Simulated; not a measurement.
Lr29+, 74 electrons, occupied as [Xe] 4f14 5d6 (the NIST ground configuration). Calculated with a radial shooting solver on a logarithmic mesh with Libxc functionals: scalar-relativistic Kohn-Sham, SCAN, spin-unpolarised, spherical densities, finite nucleus; meta-GGA in the generalised Kohn-Sham scheme; Fermi nuclear charge, rms radius 5.95 fm (estimated from 0.836 A^(1/3) + 0.57 fm).

Radial electron density D(r) = 4 pi r^2 rho(r):

| r (bohr) | D(r) (e/bohr) |
|---|---|
| 0.0008493 | 34.08 |
| 0.000973 | 39.83 |
| 0.001124 | 46.76 |
| 0.001287 | 54.14 |
| 0.001475 | 62.35 |
| 0.001703 | 71.93 |
| 0.001952 | 81.73 |
| 0.002236 | 92.13 |
| 0.002562 | 102.9 |
| 0.002958 | 114.5 |
| 0.003389 | 125.1 |
| 0.003883 | 134.9 |
| 0.004485 | 143.8 |
| 0.005138 | 150.3 |
| 0.005886 | 154.3 |
| 0.006744 | 155.5 |
| 0.007788 | 153.6 |
| 0.008923 | 149.4 |
| 0.01022 | 143.6 |
| 0.01181 | 137.6 |
| 0.01353 | 134.1 |
| 0.0155 | 134.6 |
| 0.01775 | 140.8 |
| 0.0205 | 154.0 |
| 0.02349 | 171.2 |
| 0.02691 | 189.4 |
| 0.03108 | 204.5 |
| 0.03561 | 209.9 |
| 0.0408 | 204.6 |
| 0.04674 | 190.6 |
| 0.05398 | 174.0 |
| 0.06185 | 165.8 |
| 0.07085 | 170.6 |
| 0.08183 | 187.1 |
| 0.09375 | 202.5 |
| 0.1074 | 204.0 |
| 0.1231 | 186.3 |
| 0.1421 | 156.0 |
| 0.1628 | 134.8 |
| 0.1865 | 132.7 |
| 0.2154 | 145.7 |
| 0.2468 | 153.4 |
| 0.2828 | 141.1 |
| 0.324 | 111.2 |
| 0.3741 | 77.33 |
| 0.4286 | 57.02 |
| 0.4911 | 48.05 |
| 0.5672 | 41.79 |
| 0.6498 | 32.26 |
| 0.7444 | 20.11 |
| 0.8529 | 9.733 |
| 0.985 | 3.323 |
| 1.128 | 0.8742 |
| 1.293 | 0.1629 |
| 1.493 | 0.01800 |
| 1.711 | 0.001429 |

D(r) has 4 maxima, at r = 0.00669, 0.0356, 0.102, 0.245 bohr, and minima at 0.0143, 0.0633, 0.176 bohr, inside which lie 1.80, 10.70, 30.15 electrons.

Time and hardware: the run behind this took 0.15 s of wall time on one thread (processor not recorded).
